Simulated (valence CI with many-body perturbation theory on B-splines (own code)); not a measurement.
## Cn L: what each term of the Hamiltonian does

Computed by valence CI with perturbative core correlation (CI+MBPT): three valence electrons over a frozen Dirac-Fock core [Kr] 4d10 4f14, a basis of 11 s, 11 p, 9 d, 7 f, 5 g, 2 h, 1 i functions for each j, with the one-electron correlation potential Σ1 (screened to all orders), the two-electron term Σ2, the three-electron term Σ3, Breit, model QED; selected single and double excitations, second order for the rest (own B-spline code, finite nucleus).

No measured spectrum was set against this ion. As an estimate, large intervals hold to a few tenths of a per cent, small ones and those within an open d or f shell to about a per cent. The list stops below the first excitations out of the core. The start configuration was taken from a lighter ion of the sequence.

Each rung adds one term. CI alone is the Dirac-Coulomb CI over the frozen core; QED comes last and gives the full result, which names the levels. Energies are above (5s^2 5p1/2) J=1/2 on the same rung, in × 10³ cm⁻¹.

Levels are named by their leading jj configuration (3d3/2^4 stands for four electrons in 3d with j = 3/2), which in mixed levels can hold well under half, so a name can repeat and another be missing.

| Level | CI alone | Σ1 | Σ2 | Σ3 | Breit | QED | Full |
| --- | --- | --- | --- | --- | --- | --- | --- |
| (5s 5p1/2^2) J=1/2 | 913.75 | -1.05 | +0.56 | +0.01 | +13.73 | -14.32 | 912.68 |
| (5s^2 5p3/2) J=3/2 | 2226.3 | +9.60 | +3.73 | +0.07 | -23.87 | -0.02 | 2215.8 |
| (5s 5p1/2 5p3/2) J=3/2 | 3031.4 | +8.49 | +11.68 | +0.24 | -10.28 | -14.28 | 3027.2 |
| (5s 5p1/2 5p3/2) J=5/2 | 3099.5 | +8.54 | +7.32 | +0.18 | -10.72 | -14.25 | 3090.6 |

The middle columns are the shifts that each term adds.

**Question.** How does the ionisation energy move along the ladder, and which term matters most?

**Answer.** CI alone 2357.5, + Σ1 2361.2, + Σ2 2361.9, + Σ3 2361.9, + Breit 2357.0, + QED 2356.5 eV. The largest step is Breit, -4.9 eV.

Run time: the run behind this needed 83 s of wall time on one thread of Arm Neoverse V1. The host was shared with other jobs, which can slow a run.
